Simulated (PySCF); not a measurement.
**Small edits and their spectra**

Starting compound: `CO/C(C#N)=C/[SiH2]C`, C5H9NOSi.

1H NMR (400 MHz, computed): δ 4.94 (t, 1H), 4.64 (m, 2H), 3.76 (s, 3H), 0.27 (t, 3H). 13C{1H} NMR (computed): δ 151.3 (C), 119.4 (C), 110.4 (CH), 55.7 (CH3), -6.6 (CH3).

No solvent model, averaged over atoms made equivalent by symmetry, fast rotation or ring inversion, a single conformation, non-relativistic. GFN2-xTB structure; GIAO PBE0/pcSseg-1 shieldings; PySCF.

Chemical shifts δ = σref − σ; 1H (σ = 31.72 ppm) and 13C (σ = 186.93 ppm) vs TMS, all at this level. Where no couplings were computed, multiplicities follow the n + 1 count of equivalent neighbours, and m marks all less simple cases (inequivalent or close neighbours, rings, F or P nearby). Shifts are as computed. Against solution values, carbons near 30 ppm lie about +3 ppm off and those near 130 ppm about +5 ppm. Of 1309 compounds with measured shifts, 239 miss one by over three times the rms of a fit or turn the order of signals round; such compounds aren't used in these exercises.

(1) What are the spectra after this edit: SiH2 inserted into a C-Si bond, giving `CO/C(C#N)=C\[SiH2][SiH2]C`?

(2) What are the spectra after this edit: terminal C group replaced by H, giving `CO/C(C#N)=C\[SiH3]`?

(3) What are the spectra after this edit: C replaced by Si, giving `C[SiH2]/C=C(\C#N)O[SiH3]`?

(4) What are the spectra after this edit: CH2 inserted into a C-C bond, giving `CO/C(=C/[SiH2]C)CC#N`?

(5) What are the spectra after this edit: O inserted into a Si-C bond, giving `CO[SiH2]/C=C(\C#N)OC`?

Answers

(1) 1H NMR (400 MHz, computed): δ 6.31 (t, 1H), 4.16 (m, 2H), 4.00 (s, 3H), 3.96 (m, 2H), 0.25 (t, 3H). 13C{1H} NMR (computed): δ 149.2 (C), 127.0 (CH), 118.0 (C), 58.1 (CH3), -7.8 (CH3).

(2) 1H NMR (400 MHz, computed): δ 6.12 (q, 1H), 4.11 (d, 3H), 4.06 (s, 3H). 13C{1H} NMR (computed): δ 150.3 (C), 122.5 (CH), 118.1 (C), 58.6 (CH3).

(3) 1H NMR (400 MHz, computed): δ 6.28 (t, 1H), 5.04 (s, 3H), 4.50 (m, 2H), 0.37 (t, 3H). 13C{1H} NMR (computed): δ 143.3 (C), 128.6 (CH), 119.1 (C), -6.6 (CH3).

(4) 1H NMR (400 MHz, computed): δ 4.68 (m, 2H), 4.19 (t, 1H), 3.77 (s, 3H), 3.02 (s, 2H), 0.28 (t, 3H). 13C{1H} NMR (computed): δ 170.2 (C), 120.9 (C), 90.5 (CH), 56.0 (CH3), 24.9 (CH2), -7.4 (CH3).

(5) 1H NMR (400 MHz, computed): δ 5.08 (m, 2H), 5.04 (m, 1H), 3.88 (s, 3H), 3.75 (s, 3H). 13C{1H} NMR (computed): δ 153.1 (C), 119.8 (C), 109.4 (CH), 55.6 (CH3), 53.8 (CH3).

Timing: 6 timed runs behind this (PBE0/pcSseg-1 NMR shielding; inputs of 14 to 20 atoms) took 45 to 85 s of wall time each (median 70 s), on one thread of Arm Neoverse N1. The hosts were shared, so the times are rough.
